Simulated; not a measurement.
Values are calculated unless marked as measured or tabulated.
Species: the plutonium ion Pu2+. Configuration: [Rn] 5f6. Code: a radial shooting solver on a logarithmic mesh with Libxc functionals. Model: Dirac Kohn-Sham, PBE, spin-unpolarised, spherical densities, point nucleus; open shells fill j = l - 1/2 first.

Normalised radial functions P(r) = r R(r) (large component), r in bohr:

r	5f5/2	5f7/2
0.0008573	0.0000	0.0000
0.001171	0.0000	0.0000
0.001613	0.0000	0.0000
0.002203	0.0000	0.0000
0.003034	0.0000	0.0000
0.004145	0.0000	0.0000
0.005663	0.0000	0.0000
0.007799	0.0001	0.0000
0.01065	0.0002	0.0001
0.01467	0.0006	0.0005
0.02004	0.0018	0.0014
0.02738	0.0049	0.0042
0.03771	0.0135	0.0118
0.05152	0.0341	0.0306
0.07095	0.0803	0.0735
0.09693	0.1646	0.1535
0.1324	0.2897	0.2743
0.1824	0.4172	0.4015
0.2491	0.4380	0.4303
0.3431	0.2372	0.2462
0.4687	-0.1748	-0.1485
0.6403	-0.6275	-0.5939
0.8818	-0.8874	-0.8625
1.205	-0.8560	-0.8489
1.659	-0.6436	-0.6532
2.266	-0.4005	-0.4185
3.096	-0.2050	-0.2228
4.264	-0.0798	-0.0916
5.825	-0.0214	-0.0264
8.022	-0.0031	-0.0042
10.96	-0.0002	-0.0003

5f5/2: eigenvalue -15.280 eV, 1 radial node at r = 0.416 bohr, <r> = 1.38 bohr, 90 % of the charge inside 2.26 bohr. 5f7/2 (empty): eigenvalue -14.263 eV, 1 radial node at r = 0.422 bohr, <r> = 1.43 bohr, 90 % of the charge inside 2.36 bohr.

The run behind this took 0.3 s on one thread (processor not recorded).
